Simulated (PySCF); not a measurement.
# Electronic structure of Cm⁶³⁺ (curium, charge +63) at the BP86 level

Configuration: [Ar] 3d10 4s2 4p3, high-spin 4S determinant. Calculation: PySCF 2.14, in an even-tempered Gaussian basis (18 s from 10 bohr⁻², ratio 2.5; 14 p from 14 bohr⁻², ratio 2.5; 7 d from 24 bohr⁻², ratio 2.5; 4 f from 63 bohr⁻², ratio 2.7; 4 g from 95 bohr⁻², ratio 2.7); scalar relativity by spin-free X2C-1e.

- Total energy: -27825.47 hartree
- One-electron energy: -31979.67 hartree
- Hartree (Coulomb) energy: 4528.12 hartree
- Exchange-correlation energy: -373.92 hartree
- ⟨S²⟩: 3.7500
- ⟨L²⟩: 0.000
- Sum of ⟨r⟩: 4.213 bohr
- Sum of ⟨r²⟩: 0.8424 bohr²

| shell | electrons | mean orbital energy (hartree) | rms radius, mean of both spins (bohr) |
| --- | --- | --- | --- |
| 1s α | 1 | -4852.38494 | 0.0143 |
| 1s β | 1 | -4852.19689 | 0.0143 |
| 2s α | 1 | -1036.98166 | 0.0579 |
| 2s β | 1 | -1036.88250 | 0.0579 |
| 2p α | 3 | -881.58607 | 0.0551 |
| 2p β | 3 | -881.43125 | 0.0551 |
| 3s α | 1 | -364.69737 | 0.146 |
| 3s β | 1 | -364.54031 | 0.146 |
| 3p α | 3 | -321.25954 | 0.151 |
| 3p β | 3 | -321.07831 | 0.151 |
| 3d α | 5 | -284.50976 | 0.137 |
| 3d β | 5 | -284.34639 | 0.137 |
| 4s α | 1 | -177.96019 | 0.291 |
| 4s β | 1 | -177.24098 | 0.291 |
| 4p α | 3 | -161.82439 | 0.305 |

Spin-orbit coupling, which splits the p, d and f shells strongly at this Z, is absent. Spin-orbit coupling is strong in this species (close to jj coupling), so the high-spin LS determinant is a model state, not a physical level.

Densities and radii are taken from the X2C orbitals without a picture-change correction, which distorts them close to the nucleus.
